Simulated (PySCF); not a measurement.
# Broadened absorption spectrum of SnEt(OMe)3

SnEt(OMe)3, C5H14O3Sn.
Cartesian coordinates in Å at the PBE0-D3(BJ)/def2-SVP level; atoms count from 1:
```
atom  x, y, z in Å
Sn1   -0.106   -0.110    0.264
C2    -0.028   -0.108    2.398
C3     0.303    1.278    2.936
H4     0.729   -0.855    2.682
H5    -1.004   -0.473    2.751
H6     0.340    1.269    4.038
H7     1.281    1.629    2.575
H8    -0.449    2.022    2.634
O9     1.728    0.220   -0.413
C10    1.934    0.691   -1.715
H11    1.848   -0.111   -2.474
H12    2.954    1.105   -1.788
H13    1.228    1.494   -1.999
O14   -1.245    1.338   -0.445
C15   -2.236    1.133   -1.414
H16   -2.067    0.232   -2.031
H17   -2.269    2.006   -2.089
H18   -3.237    1.032   -0.953
O19   -0.785   -1.711   -0.695
C20    0.061   -2.783   -0.998
H21    1.035   -2.465   -1.418
H22   -0.433   -3.422   -1.750
H23    0.275   -3.421   -0.117
```

Theory: TDDFT CAM-B3LYP/def2-SVPD, vertical, gas phase, core orbitals frozen in the response, def2 core potentials past Kr in PySCF 2.14.0, density-fitted response routines. Spin–orbit coupling is left out.

Computed states:

| state | E (eV) | f |
| --- | --- | --- |
| S1 | 5.79 | 0.067 |
| S2 | 5.83 | 0.0077 |
| S3 | 5.91 | 0.025 |
| S4 | 6.44 | 0.045 |
| S5 | 6.47 | 0.077 |
| S6 | 6.92 | 0.074 |
| S7 | 7.28 | 0.024 |
| S8 | 7.41 | 0.032 |
| S9 | 7.48 | 0.028 |
| S10 | 7.55 | 0.024 |

Each state is given a Gaussian of 0.3 eV full width at half maximum, with ε(max) = 2.175×10⁸ f / Δν̃ (Δν̃ the width in cm⁻¹). The width is an assumption, not a result. The curve ends short of the highest state used, and states not computed would add to its high-energy end.

Problem. What does the envelope look like, and where are its maxima?

Solution. 
| λ (nm) | ε (L mol⁻¹ cm⁻¹) |
| --- | --- |
| 178.3 | 6521 |
| 179.3 | 6740 |
| 180.3 | 6410 |
| 181.2 | 5739 |
| 182.2 | 4800 |
| 183.2 | 3945 |
| 184.2 | 3443 |
| 185.2 | 3480 |
| 186.2 | 4125 |
| 187.1 | 5176 |
| 188.1 | 6700 |
| 189.1 | 8331 |
| 190.1 | 9746 |
| 191.1 | 10656 |
| 192.1 | 10877 |
| 193.0 | 10453 |
| 194.0 | 9392 |
| 195.0 | 7912 |
| 196.0 | 6265 |
| 197.0 | 4680 |
| 198.0 | 3321 |
| 198.9 | 2363 |
| 199.9 | 1618 |
| 200.9 | 1195 |
| 201.9 | 1061 |
| 202.9 | 1185 |
| 203.9 | 1540 |
| 204.8 | 2037 |
| 205.8 | 2764 |
| 206.8 | 3642 |
| 207.8 | 4618 |
| 208.8 | 5623 |
| 209.8 | 6574 |
| 210.7 | 7309 |
| 211.7 | 7916 |
| 212.7 | 8240 |
| 213.7 | 8249 |
| 214.7 | 7943 |
| 215.7 | 7361 |
| 216.6 | 6654 |
| 217.6 | 5739 |
| 218.6 | 4771 |
| 219.6 | 3824 |
| 220.6 | 2957 |
| 221.6 | 2207 |
| 222.5 | 1647 |
| 223.5 | 1152 |
| 224.5 | 780 |
| 225.5 | 511 |
| 226.5 | 324 |
| 227.5 | 199 |
| 228.5 | 119 |
| 229.4 | 73 |
| 230.4 | 41 |
| 231.4 | 23 |
| 232.4 | 12 |

Maxima: 213 nm (5.81 eV), ε about 8300, made up of S1 (71%) and S3 (21%); 192 nm (6.46 eV), ε about 11000, made up of S4 (37%) and S5 (63%); 179 nm (6.92 eV), ε about 6700, made up of S6 (99%) (ε in L mol⁻¹ cm⁻¹; maxima over ε = 5, shares over 10%).

Problem. What would ε be at 6.46 eV, the highest of these maxima, with half the width (0.15 eV)?

Solution. About 21400 L mol⁻¹ cm⁻¹ against 10900, a factor of about 1.97; a lone state at its own centre would give exactly 2.

Problem. Coming from long wavelengths, where does ε first pass 100 L mol⁻¹ cm⁻¹?

Solution. At about 229 nm (5.42 eV), 0.37 eV below S1.

Problem. On this curve, what absorbance would a 10⁻⁵ mol/L sample give at 193 nm over a 1 cm path?

Solution. 193 nm is 6.424 eV, where ε is about 10000 L mol⁻¹ cm⁻¹, so A = ε c l ≈ 0.1 (Beer–Lambert, with the gas-phase spectrum and the assumed width).

The run took 6.2 min of wall time (grids of density and orbitals included) on Arm Neoverse N1, one thread, on a shared host, and the process peaked at 1.9 GiB of memory.

One conformer stands for the species.
